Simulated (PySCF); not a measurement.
Unrelated species, one level of theory. Computed with PySCF 2.14.0, density-fitted response routines, TDDFT PBE0/def2-SVPD, vertical, gas phase, core orbitals frozen in the response. Geometries: GFN2-xTB; one conformer of each isolated species. Triplets are in the Tamm–Dancoff approximation.

Question: Rank by computed lowest triplet energy, lowest first.
A. `O=C1CC=C1C(F)=C(F)F`
B. `CS(=O)(=O)COC(F)F`
C. `C#Cc1ncc(C)c(F)n1`
D. `CN([SiH3])CCCF`
E. `C=Nc1ccccc1C#N`

Answer: A (2.86 eV), E (3.20 eV), C (3.56 eV), D (5.32 eV), B (6.89 eV).

| SMILES | T1 (eV) | first f ≥ 0.01 (nm) | HOMO (eV) | f (S1) | gap (eV) | S1 mainly |
| --- | --- | --- | --- | --- | --- | --- |
| O=C1CC=C1C(F)=C(F)F | 2.86 | 266 | -7.32 | 0.000 | 5.22 | H-1→L (91%) |
| C=Nc1ccccc1C#N | 3.20 | 304 | -7.02 | 0.064 | 5.27 | H→L (74%) |
| C#Cc1ncc(C)c(F)n1 | 3.56 | 240 | -7.63 | 0.000 | 5.80 | H-1→L (99%) |
| CN([SiH3])CCCF | 5.32 | 201 | -6.48 | 0.003 | 6.81 | H→L (95%) |
| CS(=O)(=O)COC(F)F | 6.89 | 166 | -8.63 | 0.031 | 8.76 | H→L+1 (61%) |

H and L stand for HOMO and LUMO.

Cost: 5 timed runs behind this (TDDFT PBE0/def2-SVPD; inputs of 13 to 19 atoms) took 42 s to 2.3 min of wall time each (median 63 s), on one thread of Arm Neoverse V1 or Intel Xeon Platinum 8488C (where recorded). Some hosts were shared with other jobs, which can slow a run.
